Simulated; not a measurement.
The gradient vanishes at this geometry of ReH3 (point group C2v).

```xyz
4

Re    -0.1008    -0.1842    -0.0049
H      1.4619     0.4459     0.0419
H     -0.4156     1.4719     0.0083
H     -0.9455    -1.7337    -0.0453
```
Charge 0, spin multiplicity 5.

Task: Minimum or saddle, according to r2SCAN/def2-TZVP with def2 ECPs, unrestricted?

Result: First-order saddle, 118i cm⁻¹. Harmonic wavenumbers (cm⁻¹): 118i, 474, 477, 1766, 1962, 2012. The lowest imaginary mode moves mainly H4, H3, H2. Stepping along it and relaxing lowers the energy by 0.13 kJ/mol: the bonds are kept, in a shape that is slightly pyramidal with angles of 76°, 140° and 140° (the saddle is planar), and the point group is then Cs (minimum). At this point <S²> = 6.04. Spin–orbit coupling is left out, which matters for heavy atoms.
